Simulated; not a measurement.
Cost and result up the ladder for Co octafluoroporphyrin (C20H4CoF8N4) (37 atoms). The state is a doublet with charge 0. Geometry: PBE-D4/def2-SVP.

```xyz
37

F     2.154   -0.682    4.956
C     2.134   -0.635    3.626
C     3.148   -0.850    2.734
F     4.421   -1.165    2.960
C     2.584   -0.672    1.415
C     3.327   -0.816    0.254
C     2.775   -0.646   -1.006
N     1.460   -0.320   -1.288
C     1.393   -0.264   -2.669
C     0.270    0.032   -3.425
C    -0.958    0.317   -2.849
N    -1.241    0.347   -1.494
C    -2.583    0.676   -1.415
C    -3.325    0.825   -0.254
C    -2.774    0.650    1.006
N    -1.461    0.317    1.287
C    -1.394    0.258    2.669
C    -0.272   -0.043    3.425
C     0.956   -0.325    2.848
N     1.240   -0.350    1.494
C    -2.680    0.557    3.258
F    -2.909    0.573    4.569
C    -3.539    0.802    2.223
F    -4.831    1.121    2.253
C    -3.147    0.855   -2.734
F    -4.419    1.176   -2.960
C    -2.135    0.630   -3.626
F    -2.156    0.675   -4.957
C     2.679   -0.560   -3.259
F     2.908   -0.578   -4.570
C     3.540   -0.797   -2.223
F     4.833   -1.109   -2.253
H     4.391   -1.074    0.336
H     0.356    0.043   -4.519
H    -4.387    1.090   -0.335
H    -0.359   -0.056    4.519
Co    0.000   -0.002    0.000
```

The program on 2 threads of AMD EPYC 7R13 on a shared host and a share (18 GiB) of an NVIDIA H100 80GB HBM3. Times are rough, and most runs start from the orbitals of an earlier one. PBE0-D4/def2-SVP serves as the yardstick here, not as an exact answer. Differences are given only for rows in sets of like size (and for xTB, whose basis is part of the method), since another set adds its own error. Binding counts from free atoms at the same level (F doublet, C triplet, N quartet, H doublet, Co quartet; other spins of the atoms weren't run), without zero-point energy or a counterpoise term.

The 6-31G sets use Cartesian d functions. B3LYP takes the VWN-RPA correlation. Single mean-field runs in def2-SVP, def2-mTZVP are fitted with def2-universal-jkfit.

Run but left out: HF/6-31G, MP2/def2-SVP (⟨S²⟩ 3.08 to 3.89, where a pure state has 0.75).

```
                         level  functions  wall time  binding energy per atom (eV)  difference from PBE0-D4/def2-SVP (eV)
            r2SCAN-D4/def2-SVP        499       11 s                          5.65                                  -0.06
PBE0-D4/def2-SVP (with forces)        499       13 s                          5.71                                   0.00
 PBE-D4/def2-SVP (with forces)        499       18 s                          5.97                                   0.27
          r2SCAN-D4/def2-mTZVP        653       23 s                          5.48                                      –
                B3LYP-D4/6-31G        325       26 s                          5.23                                      –
           r2SCANh-D4/def2-SVP        499       30 s                          5.57                                  -0.14
```
